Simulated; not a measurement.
CH₄Cl₂OSi, SMILES `CO[SiH](Cl)Cl`. The species carries charge 0 and has multiplicity 1.

Cartesian coordinates in Å:
```
C 1.333 0.141 -0.416
O 0.282 -0.756 -0.110
Si -1.208 -0.366 0.370
Cl -1.153 0.706 2.109
Cl -2.144 0.790 -1.032
H 1.579 0.763 0.449
H 2.206 -0.452 -0.688
H 1.062 0.785 -1.256
H -1.957 -1.611 0.573
```

Question: List the harmonic frequencies (cm⁻¹, unscaled) at PBE0-D4/def2-TZVP. (Estimate.)

Answer: Computed: 67, 89, 139, 189, 272, 370, 516, 581, 775, 801, 855, 1160, 1183, 1217, 1480, 1497, 1497, 2316, 3040, 3112, 3145.

Question: Is this a minimum?

Answer: Yes, all 21 modes are real.

Question: Give the ideal-gas thermochemistry at 298.15 K and 1 bar (rigid rotor, harmonic oscillator; point group Cs, symmetry number 1).

Answer: Zero-point energy 145.4 kJ/mol; H(298) − E = 166.5 kJ/mol; entropy 360.8 J/(mol·K), of which translation 169.7, rotation 117.9, vibration 73.3; G(298) − E = 58.9 kJ/mol. Modes under 100 cm⁻¹ are hindered rotations or soft bends, so the harmonic entropy is rough.

Question: Rotational constants (cm⁻¹)?

Answer: 0.08069, 0.07388, 0.04572.

Wall times of runs on this molecule (9 atoms): PBE0-D4/def2-TZVP relaxation, 27 s; PBE0-D4/def2-TZVP vibrational analysis, 2.3 min. They ran on 4 threads of Arm Neoverse V1. The hosts were shared with other jobs. The program was a development build.
